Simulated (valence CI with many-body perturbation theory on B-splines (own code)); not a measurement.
Rf32+: magnetic and hyperfine properties of the levels

Computed by configuration interaction combined with many-body perturbation theory (CI+MBPT): four valence electrons over a frozen Dirac-Fock core [Xe] 4f14, a basis of 9 s, 9 p, 10 d, 8 f, 5 g, 3 h, 1 i functions for each j, with the one-electron correlation potential Σ1, the two-electron term Σ2, the three-electron term Σ3, Breit, model QED; selected CI, second order for the rest (own B-spline code, finite nucleus).

The last digits are not significant, and no measured levels were compared; by estimate large intervals hold to a few tenths of a per cent, small ones and those within an open d or f shell to about a per cent. The list stops below the first excitations out of the core. Only levels of the ground parity were solved; by the run's estimate the other parity begins above the list, which can be wrong where configurations are misplaced.

A/g_I is the dipole constant over the nuclear g factor μ/I (μ in nuclear magnetons, uniformly magnetised nucleus), B/Q the quadrupole constant per barn. Both hold the static response of the core; the bare values leave it out. Large factors of s and p1/2 electrons are usually good to 5 to 10 %; those of open d and f shells near neutrality can be off by tens of per cent, and small factors of p3/2, d and f electrons come from cancelling terms and can be off by a factor of two or in sign, in half-filled shells by more. B is blank for J = 1/2, where it vanishes, and for nearly pure S terms. Energies count from the lowest level. Levels with J = 0 are left out.

Levels are named by their leading jj configuration (3d3/2^4 stands for four electrons in 3d with j = 3/2), which in mixed levels can hold well under half, so a name can repeat and another be missing. Letters in brackets count levels of one name in rising energy.

```csv
Level,E (cm⁻¹),g,A/g_I (MHz),A/g_I bare,B/Q (MHz/b),B/Q bare
(5d3/2^3 5d5/2) J=1,178110,1.498,-6440,-2770,4520,3990
(5d3/2^3 5d5/2) J=4,207800,1.062,13800,15000,-860,-1570
(5d3/2^3 5d5/2) J=2,213050,1.192,8040,10000,18400,16800
(5d3/2^3 5d5/2) J=3,220070,1.109,12000,13500,14200,12800
(5d3/2^2 5d5/2^2) J=2 [a],376690,1.319,180,2460,9320,8590
(5d3/2^2 5d5/2^2) J=4 [a],385440,1.144,10100,11800,-8400,-8180
(5d3/2^2 5d5/2^2) J=3 [a],387690,1.193,7250,9080,2650,2350
(5d3/2^2 5d5/2^2) J=5,398640,1.087,12200,13400,13400,11900
(5d3/2^2 5d5/2^2) J=6,407490,1.072,13200,14400,17100,15200
(5d3/2^2 5d5/2^2) J=1,407560,1.054,15100,16500,2880,2510
(5d3/2^2 5d5/2^2) J=3 [b],414690,1.058,14500,15700,2970,2690
(5d3/2^2 5d5/2^2) J=4 [b],418370,1.036,14600,15500,-2820,-2300
(5d3/2^2 5d5/2^2) J=2 [b],420450,1.074,13000,14200,8500,7740
(5d3/2^2 5d5/2^2) J=2 [c],448650,0.974,18300,19100,-3350,-3230
(5d3/2^2 5d5/2^2) J=4 [c],459100,1.180,8420,10300,26300,24000
(5d3/2^2 5d5/2^2) J=2 [d],486730,1.099,12600,14100,-10800,-9630
(5d3/2 5d5/2^3) J=4 [a],584810,1.180,7640,9350,-17300,-16000
(5d3/2 5d5/2^3) J=3 [a],586650,1.223,4830,6600,3070,3110
(5d3/2 5d5/2^3) J=1 [a],597730,1.039,12200,12500,5710,4930
(5d3/2 5d5/2^3) J=5,603090,1.141,9960,11500,-10900,-10100
(5d3/2 5d5/2^3) J=6,605850,1.089,12000,13200,22100,20500
(5d3/2 5d5/2^3) J=2 [a],619010,1.061,14000,15300,12100,10700
(5d3/2 5d5/2^3) J=3 [b],624090,1.089,12100,13400,4180,4320
(5d3/2 5d5/2^3) J=1 [b],654070,1.399,-1020,2320,-11000,-9860
(5d3/2 5d5/2^3) J=3 [c],655640,1.061,13500,14600,21200,19000
(5d3/2 5d5/2^3) J=4 [b],658610,1.054,13700,14700,21300,19800
(5d3/2 5d5/2^3) J=2 [b],664570,1.122,10900,12400,-28700,-26000
(5d5/2^4) J=4,807380,1.173,7730,9330,-17800,-15900
(5d5/2^4) J=2,827060,1.135,8490,9630,13100,11800
```

Run time: the run behind this took 2.6 min of wall time on one thread of AMD EPYC 7R43 (Zen 3). The host was shared, so the time is rough.
